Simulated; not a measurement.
Bi4+, 79 electrons, occupied as [Xe] 4f14 5d10 6s1 (the NIST ground configuration). Calculated with a radial shooting solver on a logarithmic mesh with Libxc functionals: Dirac Kohn-Sham, exchange-only LDA, spin-unpolarised, spherical densities, finite nucleus; Fermi nuclear charge, rms radius 5.5211 fm.

Unscreened Slater integrals over Kohn-Sham orbitals (hartree). Large and small components are both included.

integral,value
"F0(6s1/2,6s1/2)",0.45936
"F0(6s1/2,5d5/2)",0.53511
"G2(6s1/2,5d5/2)",0.11867
"F0(6s1/2,5d3/2)",0.53859
"G2(6s1/2,5d3/2)",0.10876
"F0(6s1/2,5p3/2)",0.55727
"G1(6s1/2,5p3/2)",0.051918
"F0(5d5/2,5d5/2)",0.73499
"F2(5d5/2,5d5/2)",0.38640
"F4(5d5/2,5d5/2)",0.25904
"F0(5d5/2,5d3/2)",0.74647
"F2(5d5/2,5d3/2)",0.39203
"G2(5d5/2,5d3/2)",0.39133
"G4(5d5/2,5d3/2)",0.26247
"F0(5d5/2,5p3/2)",0.81171
"F2(5d5/2,5p3/2)",0.41523
"G1(5d5/2,5p3/2)",0.51251
"G3(5d5/2,5p3/2)",0.31953
"F0(5d3/2,5d3/2)",0.75864
"F2(5d3/2,5d3/2)",0.39872
"F0(5d3/2,5p3/2)",0.82806
"F2(5d3/2,5p3/2)",0.42827
"G1(5d3/2,5p3/2)",0.53591
"G3(5d3/2,5p3/2)",0.33427
"F0(5p3/2,5p3/2)",0.92381
"F2(5p3/2,5p3/2)",0.49783

Cost: the run behind this needed 0.2 s on one thread (processor not recorded).
